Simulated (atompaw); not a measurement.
Cm (Z = 96): one change to a PAW (atompaw) potential, before and after

```json
{
  "Element": "curium",
  "Generator": "atompaw 4.2.0.5",
  "Type": "PAW",
  "Functional": "LDA (PW92)",
  "Relativity": "scalar-relativistic",
  "Frozen core": "[Xe] 4f14 5d10 5f7",
  "Valence charge": "11",
  "Reference configuration": "6s2 6p6 6d1 7s2 7p0",
  "Partial waves": "6s (bound): rc 1.85 bohr; 7s (bound): rc 1.95 bohr; 6p (bound): rc 3.00 bohr; 7p (bound, empty): rc 2.55 bohr; 6d (bound): rc 3.00 bohr; 6d channel at 3.55 Ry: rc 3.00 bohr",
  "Local potential": "ultrasoft scheme with l = 3 at 0 Ry, radius 2.90 bohr",
  "Core correction": "smooth core density matched at 2.15 bohr",
  "Augmentation charge": "sinc compensation charge, radius 2.35 bohr; PAW radius 3.00 bohr; waves and projectors: custom polynom2 7 10 vanderbiltortho"
}
```

Change: wave 6s (bound): rc 1.85 bohr becomes 6s (bound): rc 1.52 bohr.

Cutoffs: the cutoffs (Ry, on a coarse ladder) from which the occupation-weighted sum of valence levels, in a spherical-Bessel basis at the reference potential, stays within 10 and 1 mRy of its value at 400 Ry; they do not see the model core or the augmentation charge, which bear on the density cutoff.

What does the change do?

The potential gets harder (18 Ry and 45 Ry → 25 Ry and 45 Ry); neither file shows a bound ghost.

| quantity | base | changed |
| --- | --- | --- |
| cutoff, loose | 18 Ry | 25 Ry |
| cutoff, tight | 45 Ry | 45 Ry |
| loose cutoff by channel (10 mRy a level) | s 12 Ry, p 10 Ry, d 10 Ry | s 18 Ry, p 10 Ry, d 10 Ry |
| bound ghosts | none | none |
| s: phases at 3.02 bohr within 0.05 rad from the reference energy up to (Ry; the scan ends near 5) | 3.4 | 3.5 |
| p: phases at 3.02 bohr within 0.05 rad from the reference energy up to (Ry; the scan ends near 5) | 0.8 | 0.8 |
| d: phases at 3.02 bohr within 0.05 rad from the reference energy up to (Ry; the scan ends near 5) | to the end of the scan | to the end of the scan |
| lowest overlap eigenvalue by channel | s 0.36, p 1.00, d 0.81 | s 0.39, p 1.00, d 0.81 |

 The cutoffs see the waves, projectors and local potential, not the compensation charge or the core.

Run times: two timed runs behind this needed 10 s of wall time each, on one thread (processor not recorded).
